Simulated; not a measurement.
Reactions of `C=C(Cl)S[SiH3]`.

Computed with an electronic-structure code on PBE0-D4/def2-TZVP structures; ΔE is electronic, products minus reactants. CCSD(T)/CBS adds triple-zeta CCSD(T) − MP2 to the extrapolated MP2 energy (def2 sets, frozen cores). This one scheme is used for every species. DFT in def2-TZVPP. B3LYP here is the variant with VWN-RPA as its local correlation; programs differ in this. def2 core potentials past Kr. For Ga, I outer-core shells are correlated without core-valence functions, which leaves a few kJ/mol of doubt a bond. Scalar relativity is left out up to krypton. Each species was taken in one conformer, which may not be the lowest.

```csv
reaction,B3LYP-D4 (kJ/mol),B2PLYP (kJ/mol),CCSD(T)/CBS(def2) (kJ/mol)
`C=C(Cl)S[SiH3]` + `[AlH2][SH]` → `[AlH2][S][SiH3]` + `C=C(S)Cl`,-3,-6,-5
`C=C(Cl)S[SiH3]` + CH₃SH → `CS[SiH3]` + `C=C(S)Cl`,0,-2,0
`C=C(Cl)S[SiH3]` + `O=COCO` → `O=C([SiH3])OCO` + `C=C(S)Cl`,68,67,70
`C=C(Cl)S[SiH3]` + `OB(S)S` → `[SiH3]OB(S)S` + `C=C(S)Cl`,-37,-38,-34
`C=C(Cl)S[SiH3]` + `BN(C)[SiH3]` → `BN(C)[SiH2][SiH3]` + `C=C(S)Cl`,52,56,55
`C=C(Cl)S[SiH3]` + HI → `C=C(Cl)I` + `[SiH3]S`,13,8,8
`C=C(Cl)S[SiH3]` + H₂ → `C=CS[SiH3]` + HCl,-77,-84,-80
`C=C(Cl)S[SiH3]` + `C[O][Ga]([OH])[SH]` → `C[O][Ga]([SH])[O][SiH3]` + `C=C(S)Cl`,-47,-48,-44
```

Largest T1 diagnostic: 0.015, for `O=C([SiH3])OCO`.

Wall-clock times of runs on species here: PBE0-D4/def2-TZVP vibrational analysis (15 runs), 0.15 s to 4.5 min each. They ran on 2 to 4 threads of various Arm Neoverse and Intel Xeon processors (where recorded). Some shared hosts; development build.
